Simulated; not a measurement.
Task: Isoelectronic series with 56 electrons, each ion in its NIST ground configuration. Method: Dirac Kohn-Sham, BLYP, spin-unpolarised, spherical densities, finite nucleus; open shells are shared between the two j in proportion to 2j + 1; Fermi nuclear charge, rms radius of each element as measured or else 0.836 A^(1/3) + 0.57 fm; computed with a radial shooting solver on a logarithmic mesh with Libxc functionals. Total energies (hartree) and mean radii <r> (bohr) (* marks an orbital that is empty in some or all of the ions):

| ion | configuration | E (hartree) | 5p3/2* | 5p1/2* | 5s1/2* |
|---|---|---|---|---|---|
| Ba | [Xe] 6s2 | -8139.7110 | 1.953 | 1.865 | 1.638 |
| Pm5+ | [Kr] 4d10 4f3 5s2 5p5 | -10021.7604 | 1.536 | 1.472 | 1.351 |
| Dy10+ | [Kr] 4d10 4f8 5s2 | -12139.0151 | 1.286 | 1.231 | 1.157 |
| Lu15+ | [Kr] 4d10 4f10 | -14502.1520 | 1.083 | 1.033 | 0.9864 |
| Os20+ | [Kr] 4d10 4f10 | -17122.0427 | 0.9262 | 0.8793 | 0.8495 |
| Rn30+ | [Kr] 4d10 4f10 | -23178.3157 | 0.7219 | 0.6762 | 0.6627 |
| Pa35+ | [Kr] 4d10 4f10 | -26650.7848 | 0.6507 | 0.6044 | 0.5952 |
| Cm40+ | [Kr] 4d10 4f10 | -30449.9992 | 0.5923 | 0.5449 | 0.5388 |

Estimate the row of Tl25+ ([Kr] 4d10 4f10).

Result: E (hartree) -20008.9052; 5p3/2* 0.8110; 5p1/2* 0.7651; 5s1/2* 0.7452.

Cost: 9 timed runs behind this needed 0.11 to 0.15 s of wall time each (median 0.12 s), on one thread (processor not recorded).
